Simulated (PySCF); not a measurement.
manganese atom (Mn), sextet.

Here is a job for PySCF.
```python
from pyscf import gto, scf, dft

mol = gto.M(
    atom='''
Mn    0.00000000    0.00000000    0.00000000
''',
    basis='6-31g**',
    spin=5,
    verbose=4,
)

mf = dft.UKS(mol)
mf.xc = 'pbe'
mf.grids.atom_grid = (99, 590)
mf.grids.prune = None
mf.kernel()
```

Problem. Estimate the total energy that PBE/6-31G** in PySCF returns for this input.

Solution. -1150.5742 Eh

Problem. What is the computed HOMO energy (PBE/6-31G**)?

Solution. -4.28 eV

Problem. Predict the number of basis functions from PBE/6-31G**.

Solution. 34

Problem. Give the <S^2> at the level PBE/6-31G**.

Solution. 8.760

These values belong to the state on which the SCF converged, which isn't shown to be the lowest.
